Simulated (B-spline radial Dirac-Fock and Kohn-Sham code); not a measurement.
## EELS cross sections of the Og M5 (3d5/2) edge

System: atomic oganesson, configuration [Rn] 5f14 6d10 7s2 7p6 (predicted ground configuration). The computed values come from a radial finite-basis atomic code: the first Born approximation with generalised oscillator strengths from a Dirac-Hartree-Slater potential (longitudinal and transverse terms; continuum final states only, so no white lines or fine structure). The edge is taken at 7159.6 eV (orbital energy of the model).

Generalised oscillator strength df/dE of the whole subshell in 10⁻³ per eV, against momentum transfer:

```csv
q (1/a₀),1 eV above,10 eV above,30 eV above,100 eV above
0.0400,0.0554,2.15,1.20,1.06
0.0695,0.0554,2.15,1.20,1.06
0.121,0.0554,2.15,1.20,1.06
0.210,0.0554,2.15,1.20,1.06
0.365,0.0555,2.15,1.20,1.06
0.634,0.0556,2.15,1.20,1.06
1.10,0.0559,2.14,1.20,1.06
1.91,0.0570,2.13,1.20,1.06
3.33,0.0600,2.09,1.18,1.05
5.78,0.0688,1.97,1.14,1.03
10.0,0.0894,1.60,0.959,0.902
17.5,0.101,0.767,0.492,0.478
30.3,0.0330,0.120,0.0851,0.0840
```

As q goes to zero the values tend to the optical oscillator strength. At 100 eV above the edge the largest value on this grid is at q = 0.0400 per a₀; a free electron at rest would take up the loss of 7260 eV at q = 23.1 per a₀, where the Bethe ridge forms once the loss is well above the edge energy.
